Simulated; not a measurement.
Problem. Isoelectronic series with 19 electrons, all held in the configuration [Ar] 4s1, which need not be the ground one along the series. Calculated with a radial shooting solver on a logarithmic mesh with Libxc functionals: scalar-relativistic Kohn-Sham, LDA (Slater exchange, Perdew-Wang correlation), spin-polarised, spherical densities, point nucleus; open shells are filled with parallel spins first (spin-orbit coupling, left out, can overturn this in heavy ions). Total energies (hartree) and mean radii <r> (bohr) (* marks an orbital that is empty in some or all of the ions):

ion,E (hartree),4s down*,4s up,3p down
K,-600.56402,5.026,4.822,1.435
Co8+,-1366.98517,1.561,1.561,0.7170
Br16+,-2464.75394,0.9978,0.9987,0.4851
Tc24+,-3904.06266,0.7361,0.7369,0.3668
Sb32+,-5699.40193,0.5819,0.5825,0.2943
Pr40+,-7870.0248,0.4793,0.4797,0.2451
Ho48+,-10441.1251,0.4056,0.4059,0.2094
Re56+,-13445.7282,0.3496,0.3499,0.1822
Pa72+,-20947.0721,0.2692,0.2694,0.1434
Es80+,-25588.9976,0.2387,0.2389,0.1290
Bh88+,-30982.7501,0.2123,0.2124,0.1168
Mc96+,-37344.5295,0.1887,0.1888,0.1064

Estimate the row of Bi64+.

Solution. E (hartree) -16927.7363; 4s down* 0.3054; 4s up 0.3056; 3p down 0.1608.

Cost: 13 timed runs behind this took 0.12 to 0.15 s of wall time each (median 0.13 s), on one thread (processor not recorded).
